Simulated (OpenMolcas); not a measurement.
**Rn3+: effect of the basis set**

```
Program             : OpenMolcas
Method              : RASSCF
Active space        : 5 electrons in 9 orbitals (RAS2 6s 6p; RAS3 6d, at most 2 electrons)
State averaging     : 2S+1 = 4 odd, 1 root; 2S+1 = 2 odd, 11 roots; 2S+1 = 4 even, 3 roots; 2S+1 = 2 even, 8 roots
Spin-orbit coupling : RASSI with atomic mean-field integrals over the reference wave functions, term energies averaged over their components
```

A. ANO-R2 [8s7p5d3f1g], X2C, finite nucleus; cost roughly 30 core-seconds
B. ANO-RCC-VTZP [8s7p5d3f2g], DKH2, point nucleus; cost of the order of 40 core-seconds
C. ANO-RCC-VQZP [9s8p6d4f3g], DKH2, point nucleus; cost about 50 core-seconds
D. ANO-RCC [11s10p9d6f4g], DKH2, point nucleus; cost roughly 2.5 core-minutes

Energies in cm-1 above 6s2 6p3 4S* 3/2.

```tsv
Level	A	B	C	D
6s2 6p3 4S* 3/2 [54 %]	0.0	0.0	0.0	0.0
6s2 6p3 2D* 3/2 [57 %]	25781	25791	26305	26426
6s2 6p3 2D* 5/2	34375	34415	35234	35401
6s2 6p3 2P* 1/2	44879	44915	45715	45902
6s2 6p3 2P* 3/2 [62 %]	69461	69490	70716	70993
```

Among A to D the level of the table that moves most is 6s2 6p3 2P* 3/2 [62 %], by 1500 cm-1 (lowest in A, highest in D).

The run also gave levels led by 6s 6p3 6d, 6s2 6p2 6d, which use shells meant for correlation; these and all levels above them are left out. Spin-orbit splittings of 6p shells tend to come out small when the coupling is added on scalar orbitals. Only configurations of the active space appear. The table leaves out levels that lie high or whose names do not pair safely across all columns.

A share in square brackets marks a mixed level and gives the weight of the term that names it, the lowest over the columns. * marks odd parity.

Hardware used for the timed runs behind this: one thread of AMD EPYC 7R13 (Zen 3), where recorded. Some hosts were shared with other jobs.
